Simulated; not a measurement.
The gradient vanishes at this geometry of MoCl5.

```xyz
6

Mo    -0.0038     0.1673    -0.1701
Cl     1.9780    -0.2273    -1.1053
Cl     0.6253    -1.2694     1.8329
Cl    -1.1315     0.9445    -1.9701
Cl    -1.4266    -1.6001     0.2973
Cl    -0.0415     1.9849     1.1153
```
Charge 0, spin multiplicity 4.

Question: A frequency calculation with PBE0/def2-TZVP with def2 ECPs, unrestricted follows. What does it show?

Answer: Minimum. Vibrational wavenumbers (cm⁻¹): 66, 88, 113, 118, 124, 131, 193, 237, 361, 396, 426, 443. At this level the state lies 29.0 kcal/mol above the end found at multiplicity 2. At this point <S²> = 3.77. Spin–orbit coupling is left out, which matters for heavy atoms.
